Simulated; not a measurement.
`C[Se][Ga]([F])[F]` + BH₃ → `B[Se]C` + `[F][GaH][F]` at 600 K and 1 bar (formal exchange of groups at the Se–Ga bond).

Program: an electronic-structure code. Geometries: PBE0-D4/def2-TZVP. ΔE: electronic, gas phase. CCSD(T)/CBS adds triple-zeta CCSD(T) − MP2 to the extrapolated MP2 energy (def2 sets, frozen cores). This one scheme is used for every species. For Ga, Se outer-core shells are correlated without core-valence functions, which leaves a few kJ/mol of doubt a bond. Scalar relativity is left out up to krypton. One conformer a species, not always the lowest.

| species | CCSD(T)/CBS energy (Eh) | H − E (kJ/mol) | S (J/(mol·K)) |
| --- | --- | --- | --- |
| `C[Se][Ga]([F])[F]` | -4564.21286 | 171.1 | 481.7 |
| BH₃ | -26.55200 | 91.5 | 217.3 |
| `B[Se]C` | -2466.56684 | 197.8 | 365.8 |
| `[F][GaH][F]` | -2124.20216 | 61.3 | 323.0 |

H − E and S are ideal-gas, rigid-rotor, harmonic terms from PBE0-D4/def2-TZVP, for one conformer and one mirror image of each species. 1 Eh = 2625.50 kJ/mol, R = 8.31446 J/(mol·K).

**Question.** By hand: ΔE, ΔH, ΔS and ΔG.

**Answer.** ΔE = (-2466.56684) + (-2124.20216) − (-4564.21286) − (-26.55200) = -0.00414 Eh = -10.9 kJ/mol. Δ(H − E) = 197.8 + 61.3 − 171.1 − 91.5 = -3.5, so ΔH = -14.4 kJ/mol. ΔS = 365.8 + 323.0 − 481.7 − 217.3 = -10.2 J/(mol·K). ΔG = -14.4 − 600 × (-10.2)/1000 = -8.3 kJ/mol.

**Question.** By hand: the equilibrium constant, and the temperature at which ΔG would vanish if ΔH and ΔS stayed fixed.

**Answer.** log₁₀ K = −ΔG/(RT ln 10) = 0.7. ΔG = 0 at ΔH/ΔS = 1412 K, though so small a ΔS makes that figure unsure.

TΔS isn't small against ΔH here. A doubt of 5 kJ/mol in ΔE shifts log₁₀ K by 0.4 here. Other conformers and mirror images would add mixing entropy, several J/(mol·K) or more a flexible species. Modes under 60 cm⁻¹, often nearly free rotors, make the harmonic entropy too high. These are equilibria of isolated gas molecules and say nothing of rates. Largest T1 diagnostic: 0.015 (customary marks: 0.02 for closed shells, 0.045 for open ones).

Wall-clock times of runs on species here (4 to 8 atoms): PBE0-D4/def2-TZVP relaxation (4 runs), 2 to 51 s each; PBE0-D4/def2-TZVP vibrational analysis (4 runs), 3.5 s to 3.3 min each. They ran on 2 to 4 threads of Arm Neoverse V1 or Arm Neoverse V2 (where recorded). Some hosts were shared with other jobs. The program was a development build.
